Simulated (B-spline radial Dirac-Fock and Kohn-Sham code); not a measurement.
X-ray scattering factor of Pu⁴⁷⁺

System: plutonium as Pu⁴⁷⁺, [Kr] 4d10 4f1.

Input of the calculation (task.json; shells as n, l, electrons):

```json
{"items": [{
  "Z": 94,
  "q": 47,
  "cfg": [[1, 0, 2], [2, 0, 2], [2, 1, 6], [3, 0, 2], [3, 1, 6], [3, 2, 10], [4, 0, 2], [4, 1, 6], [4, 2, 10], [4, 3, 1]],
  "A": 244,
  "rrms": 5.8948,
  "do": ["scatter"],
  "s": [0.0, 0.05, 0.1, 0.15, 0.2, 0.25, 0.3, 0.35, 0.4, 0.45, 0.5, 0.6, 0.7, 0.8, 0.9, 1.0, 1.1, 1.2, 1.4, 1.6, 1.8, 2.0, 2.5, 3.0, 3.5, 4.0, 5.0, 6.0],
  "pz": [0, 0.1, 0.2, 0.3, 0.4, 0.5, 0.6, 0.8, 1.0, 1.2, 1.4, 1.6, 1.8, 2.0, 2.5, 3.0, 4.0, 5.0, 7.0, 10.0, 15.0, 20.0, 30.0, 40.0, 60.0, 100.0],
  "hv_scatter": [1000, 2000, 17479.3, 30000, 100000, 200000, 500000, 1000000]
}]}
```

Command: `python xray_run.py task.json out`

Model: configuration-average Dirac-Fock orbitals. Program: a radial atomic solver. f₀ is the Fourier transform of the spherical electron density, S the Waller-Hartree incoherent function, and s = sin θ/λ. The electron scattering factor follows from the Mott-Bethe formula f_e = 0.023934 Å⁻¹·(Z − f₀)/s².

```tsv
s (Å⁻¹)	f₀	S	f_e (Å)
0	47.000	0.000	–
0.05	46.955	0.036	450.394
0.1	46.819	0.145	112.923
0.15	46.594	0.324	50.427
0.2	46.282	0.571	28.552
0.25	45.886	0.883	18.425
0.3	45.409	1.255	12.922
0.35	44.855	1.683	9.602
0.4	44.229	2.161	7.445
0.45	43.536	2.683	5.965
0.5	42.782	3.243	4.903
0.6	41.115	4.456	3.516
0.7	39.280	5.751	2.673
0.8	37.329	7.089	2.119
0.9	35.316	8.437	1.734
1	33.289	9.769	1.453
1.1	31.291	11.071	1.240
1.2	29.362	12.333	1.074
1.4	25.817	14.730	0.833
1.6	22.802	16.966	0.666
1.8	20.352	19.057	0.544
2	18.418	21.009	0.452
2.5	15.183	25.224	0.302
3	13.016	28.473	0.215
3.5	11.103	30.960	0.162
4	9.334	32.947	0.127
5	6.683	36.019	0.084
6	5.294	38.314	0.059
```

f₀ starts at the number of electrons, 47, and has fallen to half at s ≈ 1.55 Å⁻¹. The sum of ⟨r²⟩ over the electrons is 2.464 bohr². For an ion f_e diverges as s goes to zero, because of the net charge.
